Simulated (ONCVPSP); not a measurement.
# Lr (Z = 103): ONCV pseudisation with PBE, fully relativistic reference atom.

```
Element                 : Lr
Generator               : ONCVPSP 4.0.1
Type                    : optimised norm-conserving Vanderbilt (ONCV)
Functional              : PBE
Relativity              : fully relativistic
Frozen core             : [Xe] 4f14 5d10
Valence charge          : 25
Reference configuration : 5f14 6s2 6p6 7s2 (charge +1)
Partial waves           : 6s+7s: rc 1.95 bohr, ncon 3, nbas 6, qcut 7.1 1/bohr, 3 projectors, debl 1.4 Ha; 6p: rc 1.50 bohr, ncon 4, nbas 7, qcut 4.9 1/bohr, 3 projectors, debl 1.3 Ha; d scattering state at 0.02 Ha: rc 1.75 bohr, ncon 4, nbas 9, qcut 5.7 1/bohr, 2 projectors, debl 2.9 Ha; 5f: rc 1.35 bohr, ncon 3, nbas 8, qcut 12.9 1/bohr, 2 projectors, debl 1.4 Ha
Local potential         : polynomial inside 0.85 bohr (lpopt 5, dvloc0 0 Ha)
Core correction         : Teter function, fcfact 2, rcfact 1.35
```

Open shells are filled in proportion to 2j + 1.

In the d channel the program set the typed energies aside and used 0.050, 2.950 Ha (j = l + 1/2; the other j can differ).

(1) Estimate the cutoffs (Ha) at which the residual kinetic energy of the hardest occupied pseudo-wave falls to 1 and 0.1 mHa per electron.

(2) Does the potential have ghost states?

(3) Tests: 5f14 6s2 6p6 7s2 7p1; 5f14 6s2 6p6 7s1; 5f14 6s2 6p6 7s0; 5f13 6s2 6p6 6d1 7s2. Which has the largest error in its energy relative to the reference configuration, and how large is it?

## Answers

(1) 65 Ha and 72 Ha.

(2) Ghosts flagged at negative energy: s at -549.3 eV, p3/2 at -770.2 eV, p3/2 at -123.4 eV, f5/2 at -674.8 eV; GHOST(+) flagged for d5/2 at 2.42 eV, d3/2 at 21.9 eV, p1/2 at 83.7 eV. A true bound ghost makes a file unfit for plane-wave use.

(3) 5f13 6s2 6p6 6d1 7s2, with -26 meV (all-electron minus pseudo) on +13.24 eV.

Cost: the ONCVPSP run behind this needed 9.9 s on one thread (processor not recorded).
